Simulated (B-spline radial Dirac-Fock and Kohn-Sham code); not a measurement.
Conversion-electron coefficients: Rn, 200 keV

Z = 86 (radon), transition energy 200 keV. Method: a Dirac-Hartree-Slater potential of the neutral atom with a Latter tail (no hole, which puts coefficients of high multipoles low close above an edge), finite nucleus with surface currents. Computed with a B-spline atomic structure program. Subshells that would emit electrons below 1 keV are left out.

Input file task.json (cfg lists n, l and occupation; rrms is the nuclear radius in fm):

```json
{"items": [{
  "Z": 86,
  "q": 0,
  "cfg": [[1, 0, 2], [2, 0, 2], [2, 1, 6], [3, 0, 2], [3, 1, 6], [3, 2, 10], [4, 0, 2], [4, 1, 6], [4, 2, 10], [4, 3, 14], [5, 0, 2], [5, 1, 6], [5, 2, 10], [6, 0, 2], [6, 1, 6]],
  "A": 222,
  "rrms": 5.6915,
  "do": "conversion",
  "gamma": [200],
  "edges": {"K": 98404.0, "L1": 18049.0, "L2": 17337.0, "L3": 14619.0, "M1": 4482.0, "M2": 4159.0, "M3": 3538.0, "M4": 3022.0, "M5": 2892.0, "N1": 1097.0, "N2": 929.0, "N3": 768.0, "N4": 567.0, "N5": 541.0, "N6": 238.0, "N7": 238.0, "O1": 214.0, "O2": 164.0, "O3": 127.0}
}]}
```

Launch: `python xray2_run.py task.json out`

| subshell | electron energy (keV) | E4 | M1 | M2 | M4 | M5 |
| --- | --- | --- | --- | --- | --- | --- |
| K | 101.60 | 0.998 | 1.50 | 5.97 | 41.3 | 105 |
| L1 | 181.95 | 1.66 | 0.242 | 1.50 | 37.0 | 184 |
| L2 | 182.66 | 22.8 | 0.0276 | 0.217 | 9.48 | 57.6 |
| L3 | 185.38 | 8.97 | 0.00168 | 0.193 | 55.8 | 509 |
| M1 | 195.52 | 0.534 | 0.0570 | 0.377 | 10.9 | 59.3 |
| M2 | 195.84 | 6.59 | 0.00726 | 0.0595 | 2.85 | 18.2 |
| M3 | 196.46 | 2.60 | 0.000449 | 0.0547 | 17.8 | 174 |
| M4 | 196.98 | 0.330 | 1.71e-05 | 0.000872 | 0.421 | 5.30 |
| M5 | 197.11 | 0.244 | 1.09e-05 | 7.54e-05 | 0.532 | 11.7 |
| total |  | 48.2 | 1.85 | 8.54 | 187 | 1220 |

**Question.** For a pure M1 transition, what fraction of decays emits a photon?

**Answer.** 1/(1 + α) = 0.350 with the total α = 1.85; the total includes the outer subshells that are not listed.
